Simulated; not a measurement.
All-electron atom: Sg in [Rn] 5f14 6d4.5 7s1.5 (fractional occupations, a model configuration). Calculated with a radial shooting solver on a logarithmic mesh with Libxc functionals: Dirac Kohn-Sham, PBE, spin-unpolarised, spherical densities, finite nucleus; open shells are shared between the two j in proportion to 2j + 1; Fermi nuclear charge, rms radius 5.97 fm (estimated from 0.836 A^(1/3) + 0.57 fm).

Radial electron density D(r) = 4 pi r^2 rho(r):

| r (bohr) | D(r) (e/bohr) |
|---|---|
| 0.0004731 | 21.62 |
| 0.0006463 | 31.61 |
| 0.0008901 | 45.71 |
| 0.001216 | 63.98 |
| 0.001675 | 87.67 |
| 0.002288 | 114.8 |
| 0.00315 | 143.9 |
| 0.004304 | 168.2 |
| 0.005927 | 181.5 |
| 0.008097 | 178.1 |
| 0.01115 | 162.9 |
| 0.01523 | 155.1 |
| 0.02098 | 173.9 |
| 0.02866 | 205.7 |
| 0.03916 | 206.8 |
| 0.05392 | 177.4 |
| 0.07367 | 188.9 |
| 0.1014 | 212.1 |
| 0.1386 | 162.0 |
| 0.1909 | 150.4 |
| 0.2607 | 154.9 |
| 0.3591 | 83.20 |
| 0.4906 | 62.61 |
| 0.6756 | 54.35 |
| 0.9229 | 31.42 |
| 1.271 | 15.96 |
| 1.736 | 7.043 |
| 2.372 | 3.100 |
| 3.267 | 1.360 |
| 4.463 | 0.4242 |
| 6.146 | 0.07089 |
| 8.396 | 0.006157 |

D(r) has 5 maxima, at r = 0.00647, 0.0339, 0.0967, 0.231, 0.531 bohr, and minima at 0.0146, 0.0594, 0.168, 0.464 bohr, inside which lie 2.18, 10.65, 30.36, 63.62 electrons.

The calculation behind this took 0.2 s (wall time) on one thread (processor not recorded).
